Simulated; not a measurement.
`[F][AlH][CH2]S` + H₂Se → `[F][AlH][SeH]` + CH₃SH at 298.15 K and 1 bar (ligand exchange at the Al–C bond).

Calculated with an electronic-structure code (gas phase, PBE0-D4/def2-TZVP geometries, no zero-point term in ΔE). CCSD(T)/CBS adds triple-zeta CCSD(T) − MP2 to the extrapolated MP2 energy (def2 sets, frozen cores). This one scheme is used for every species. For Se outer-core shells are correlated without core-valence functions, which leaves a few kJ/mol of doubt a bond. Scalar relativity is left out up to krypton. One conformer a species, not always the lowest.

```tsv
species	CCSD(T)/CBS energy (Eh)	H − E (kJ/mol)	S (J/(mol·K))
`[F][AlH][CH2]S`	-780.11178	138.1	338.2
H₂Se	-2401.89790	45.8	219.1
`[F][AlH][SeH]`	-2743.83001	61.7	306.0
CH₃SH	-438.22835	133.0	253.2
```

H − E and S are ideal-gas, rigid-rotor, harmonic terms from PBE0-D4/def2-TZVP, for one conformer and one mirror image of each species. 1 Eh = 2625.50 kJ/mol, R = 8.31446 J/(mol·K).

By hand: ΔE, ΔH, ΔS and ΔG.

ΔE = (-2743.83001) + (-438.22835) − (-780.11178) − (-2401.89790) = -0.04868 Eh = -127.8 kJ/mol. Δ(H − E) = 61.7 + 133.0 − 138.1 − 45.8 = 10.8, so ΔH = -117.0 kJ/mol. ΔS = 306.0 + 253.2 − 338.2 − 219.1 = 1.9 J/(mol·K). ΔG = -117.0 − 298.15 × (1.9)/1000 = -117.6 kJ/mol.

By hand: the equilibrium constant, and the temperature at which ΔG would vanish if ΔH and ΔS stayed fixed.

log₁₀ K = −ΔG/(RT ln 10) = 20.6. ΔH and −TΔS have one sign here, so there is no such temperature.

The number of gas molecules stays the same, so ΔS is small and ΔH decides. A doubt of 5 kJ/mol in ΔE shifts log₁₀ K by 0.9 here. Other conformers and mirror images would add mixing entropy, several J/(mol·K) or more a flexible species. Modes under 60 cm⁻¹, often nearly free rotors, make the harmonic entropy too high. These are equilibria of isolated gas molecules and say nothing of rates. Largest T1 diagnostic: 0.012 (customary marks: 0.02 for closed shells, 0.045 for open ones).

ΔS is within the doubt of such terms, so its sign, and with it that verdict, could turn.

Wall-clock times of runs on species here (3 to 8 atoms): PBE0-D4/def2-TZVP relaxation (4 runs), 2.7 to 22 s each; PBE0-D4/def2-TZVP vibrational analysis (4 runs), 4.5 s to 2 min each. They ran on 2 to 4 threads of various AMD EPYC, Arm Neoverse and Intel Xeon processors. The hosts were shared, so the times are rough. The program was a development build.
